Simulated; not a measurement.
An input meant for WBr₆ (charge 0, singlet; atoms displaced at random, 0.03 Å in each coordinate).

```yaml
crystal:
  periodic: [false, false, false]
  atoms:
    - {symbol: W, position_ang: [0.022452, 0.030546, 0.005054]}
    - {symbol: Br, position_ang: [-0.038404, -0.018874, 2.484603]}
    - {symbol: Br, position_ang: [-0.043165, 0.020866, -2.471945]}
    - {symbol: Br, position_ang: [2.478443, -0.043041, 0.016831]}
    - {symbol: Br, position_ang: [-2.468631, -0.029365, -0.041279]}
    - {symbol: Br, position_ang: [-0.041640, 2.520664, 0.062673]}
    - {symbol: Br, position_ang: [-0.018449, -2.495452, -0.034238]}
basis:
  gaussian: {orbitals: def2-TZVPP}
hamiltonian: {xc: {name: wB97M-V}, dispersion: rvv10}
scf: {omitted_lower_state_checks: [starts]}
output: {forces: true}
```

```sh
$ dft run in.yaml --threads 4 --pin off --events-out ev --progress --plain --max-ram 4787MiB
```

It prints (some lines left out):

```
Error: invalid value for `hamiltonian.dispersion`: this functional's text states its nonlocal part
```

(1) Something in this input is off. What?

Results:

(1) The functional holds a nonlocal dispersion part already, so the dispersion key must go. The input was rejected before any iteration.

Cost: the calculation behind this (7 atoms in its input) lasted 0.05 s of wall time on 4 threads of Arm Neoverse V2. The host was shared with other jobs. The program was a development build.
